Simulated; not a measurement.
Results of a calculation; reference values are marked as such.
All-electron atom: Hg72+ in [He] 2s2 2p3.5 3d0.5 (fractional occupations, a model configuration). Level of theory: scalar-relativistic Kohn-Sham, XLYP, spin-polarised, spherical densities, finite nucleus; open shells are filled with parallel spins first (spin-orbit coupling, left out, can overturn this in heavy ions); Fermi nuclear charge, rms radius 5.4648 fm (a radial shooting solver on a logarithmic mesh with Libxc functionals).

Unscreened Slater integrals over Kohn-Sham orbitals (eV). They are taken over the spin-up orbitals. Empty in this configuration: 3s.

\begin{tabular}{lr}
integral & value \\ \hline
F0(3d,3d) & 177.24 \\
F2(3d,3d) & 92.651 \\
F4(3d,3d) & 60.202 \\
F0(3d,2p) & 221.63 \\
F2(3d,2p) & 71.712 \\
G1(3d,2p) & 69.981 \\
G3(3d,2p) & 40.480 \\
F0(3d,2s) & 219.20 \\
G2(3d,2s) & 61.999 \\
F0(3d,1s) & 230.24 \\
G2(3d,1s) & 1.7203 \\
F0(3d,3s) & 160.59 \\
G2(3d,3s) & 60.810 \\
F0(2p,2p) & 404.91 \\
F2(2p,2p) & 191.77 \\
F0(2p,2s) & 377.99 \\
G1(2p,2s) & 216.51 \\
F0(2p,1s) & 551.27 \\
G1(2p,1s) & 107.62 \\
F0(2p,3s) & 197.07 \\
G1(2p,3s) & 21.280 \\
F0(2s,2s) & 361.36 \\
F0(2s,1s) & 513.58 \\
G0(2s,1s) & 54.498 \\
F0(2s,3s) & 193.61 \\
G0(2s,3s) & 17.260 \\
F0(1s,1s) & 1566.1 \\
F0(1s,3s) & 230.20 \\
G0(1s,3s) & 13.155 \\
F0(3s,3s) & 151.07 \\
\end{tabular}

Derived for the open shells (J is the average intra-shell exchange parameter used in DFT+U). 2p: J = F2/5 = 38.35 eV. 3d: Racah B = F2/49 - 5 F4/441 = 1.208 eV, C = 35 F4/441 = 4.778 eV, C/B = 3.95, F4/F2 = 0.650, J = (F2 + F4)/14 = 10.92 eV.

The run behind this took 0.15 s of wall time on one thread (processor not recorded).
